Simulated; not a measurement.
Input (LC-wPBE/def2-TZVPD):

Input:
```yaml
crystal:
  periodic: [false, false, false]
  atoms:
    - {symbol: Ba, position_ang: [-0.00000000, -0.00000000, -0.28999881]}
    - {symbol: F, position_ang: [0.00000000, 0.00000000, 1.80443702]}
basis:
  gaussian:
    orbitals: def2-TZVPD
hamiltonian:
  xc: {name: LC-wPBE}
total_charge: 1
output: {forces: true}
```

End of the output:

```
WARN dft: RAYON_NUM_THREADS=1 ignored (pool sized by the plan → 1); use --threads N
Functional definition: LC-wPBE
integrals: 0.02 GiB planned
484 factors; their error is unknown
integrals: 0.05 GiB planned
163 factors; integrals over basis functions are off by at most 1.3e-4 eV
mean field: 0.18 GiB planned
mean field evaluation 1: about -3387.0055 eV, gradient 1.2e2 eV
mean field evaluation 2: about -3125.5640 eV, gradient 2.7e2 eV
mean field evaluation 4: about -3407.8986 eV, gradient 4.4e0 eV
mean field evaluation 8: about -3407.9671 eV, gradient 2.7e-1 eV
mean field evaluation 16: about -3407.9649 eV, gradient 4.8e-5 eV
mean field -3407.96488440 eV, -125.2403995000 hartree, gradient 4.8e-5 eV, S^2 0.000000; 0 other end points of the search recorded, 0 dependent functions left out
the calculation of the forces begins
reference -3407.96488441 eV, -125.2403995003 hartree; 9, 9 occupied and 71, 71 virtual orbitals, 484 factors
Total energy: -3407.96488441 eV, -125.2403995003 hartree
Atom 0 at    -0.000000    -0.000000    -0.289999 Å, force    -0.000000     0.000000     0.105112 eV/Å
Atom 1 at     0.000000     0.000000     1.804437 Å, force     0.000000    -0.000000    -0.105112 eV/Å
Dipole moment:    -0.000000     0.000000    -1.411747 e Å
```
